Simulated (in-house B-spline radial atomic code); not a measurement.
Successive ionisation energies of curium; each step leads to the configuration of the next row (after the last: [Ar] 3d7). Dirac energy differences include first-order Breit, QED and recoil terms. NIST's values go from ground level to ground level; the uncertainty of those that are theory runs from under 0.1 % in few-electron ions to several per cent in heavy many-electron ones. Computed with a B-spline radial code for spherical atoms: Dirac-Hartree-Fock, average of the configuration, finite nuclei.

```csv
ion,configuration,ionisation energy (eV),tabulated value (eV),tabulated kind,computed minus tabulated (eV),highest orbital,largest mean radius (bohr)
Cm54+,[Kr] 4d6,3312.8,3284,tabulated theory,29,4d5/2,0.30099
Cm55+,[Kr] 4d5,3391.5,3360,tabulated theory,32,4d5/2,0.29977
Cm56+,[Kr] 4d4,3470.9,3515,tabulated theory,-44,4d5/2,0.29855
Cm57+,[Kr] 4d3,3550.8,3593,tabulated theory,-42,4d5/2,0.29735
Cm58+,[Kr] 4d2,3631.5,3679,tabulated theory,-48,4d5/2,0.29615
Cm59+,[Kr] 4d1,3712.7,3758,tabulated theory,-45,4d5/2,0.29496
Cm60+,[Ar] 3d10 4s2 4p6,4206.9,4078,tabulated theory,129,4p3/2,0.29378
Cm61+,[Ar] 3d10 4s2 4p5,4287.7,4156,tabulated theory,132,4p3/2,0.29241
Cm62+,[Ar] 3d10 4s2 4p4,4369.1,4239,tabulated theory,130,4p3/2,0.29122
Cm63+,[Ar] 3d10 4s2 4p3,4450.9,4317,tabulated theory,134,4p3/2,0.29004
Cm64+,[Ar] 3d10 4s2 4p2,4533.2,4791,tabulated theory,-258,4p3/2,0.28888
Cm65+,[Ar] 3d10 4s2 4p1,4615.9,4880,tabulated theory,-264,4p3/2,0.28772
Cm66+,[Ar] 3d10 4s2,5112.9,5110,tabulated theory,3,4s1/2,0.26778
Cm67+,[Ar] 3d10 4s1,5203.4,5200,tabulated theory,3,4s1/2,0.26675
Cm68+,[Ar] 3d10,8361.8,8270,tabulated theory,92,3d5/2,0.14387
Cm69+,[Ar] 3d9,8544.2,8440,tabulated theory,104,3d5/2,0.14324
Cm70+,[Ar] 3d8,8728.2,8620,tabulated theory,108,3d5/2,0.14261
```

Where is the largest jump?

From Cm67+ to Cm68+, by a factor of 1.61 (5203.4 to 8361.8 eV); the highest orbital goes from 4s1/2 to 3d5/2.

Where a p, d or f electron is removed, the computed value is a mean over both j, so it misses the tabulated one by a part of the spin-orbit splitting; averaging over terms and missing correlation add to the gap, relatively most at low charge.

Run times: 18 timed runs behind this took 0.34 to 1.1 s of wall time each (median 0.59 s), on one thread (processor not recorded).
